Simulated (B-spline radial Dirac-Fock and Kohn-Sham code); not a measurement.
X-ray scattering factor of Pa¹²⁺

System: protactinium as Pa¹²⁺, configuration [Xe] 4f14 5d10 6s1.

The run's input, task.json:

```json
{"items": [{
  "Z": 91,
  "q": 12,
  "cfg": [[1, 0, 2], [2, 0, 2], [2, 1, 6], [3, 0, 2], [3, 1, 6], [3, 2, 10], [4, 0, 2], [4, 1, 6], [4, 2, 10], [4, 3, 14], [5, 0, 2], [5, 1, 6], [5, 2, 10], [6, 0, 1]],
  "A": 231,
  "rrms": 5.6995,
  "do": ["scatter"],
  "s": [0.0, 0.05, 0.1, 0.15, 0.2, 0.25, 0.3, 0.35, 0.4, 0.45, 0.5, 0.6, 0.7, 0.8, 0.9, 1.0, 1.1, 1.2, 1.4, 1.6, 1.8, 2.0, 2.5, 3.0, 3.5, 4.0, 5.0, 6.0],
  "pz": [0, 0.1, 0.2, 0.3, 0.4, 0.5, 0.6, 0.8, 1.0, 1.2, 1.4, 1.6, 1.8, 2.0, 2.5, 3.0, 4.0, 5.0, 7.0, 10.0, 15.0, 20.0, 30.0, 40.0, 60.0, 100.0],
  "hv_scatter": [1000, 2000, 8047.8, 10000, 20000, 30000, 200000, 1000000]
}]}
```

Command: `python xray_run.py task.json out`

Calculated with a radial B-spline solver, using Dirac-Fock orbitals of the configuration average with a finite nucleus. f₀ is the Fourier transform of the spherical electron density, S the Waller-Hartree incoherent function, and s = sin θ/λ.

| s (Å⁻¹) | f₀ | S |
| --- | --- | --- |
| 0 | 79.000 | 0.000 |
| 0.05 | 78.621 | 0.357 |
| 0.1 | 77.508 | 1.364 |
| 0.15 | 75.737 | 2.860 |
| 0.2 | 73.417 | 4.649 |
| 0.25 | 70.681 | 6.562 |
| 0.3 | 67.670 | 8.495 |
| 0.35 | 64.516 | 10.404 |
| 0.4 | 61.333 | 12.279 |
| 0.45 | 58.213 | 14.123 |
| 0.5 | 55.222 | 15.936 |
| 0.6 | 49.778 | 19.460 |
| 0.7 | 45.122 | 22.820 |
| 0.8 | 41.190 | 25.990 |
| 0.9 | 37.837 | 28.929 |
| 1 | 34.914 | 31.593 |
| 1.1 | 32.303 | 33.970 |
| 1.2 | 29.926 | 36.090 |
| 1.4 | 25.738 | 39.763 |
| 1.6 | 22.259 | 42.967 |
| 1.8 | 19.498 | 45.877 |
| 2 | 17.402 | 48.560 |
| 2.5 | 14.177 | 54.396 |
| 3 | 12.145 | 58.919 |
| 3.5 | 10.313 | 62.238 |
| 4 | 8.630 | 64.716 |
| 5 | 6.241 | 68.263 |
| 6 | 5.055 | 70.728 |

f₀ starts at the number of electrons, 79, and has fallen to half at s ≈ 0.85 Å⁻¹. The sum of ⟨r²⟩ over the electrons is 20.71 bohr².
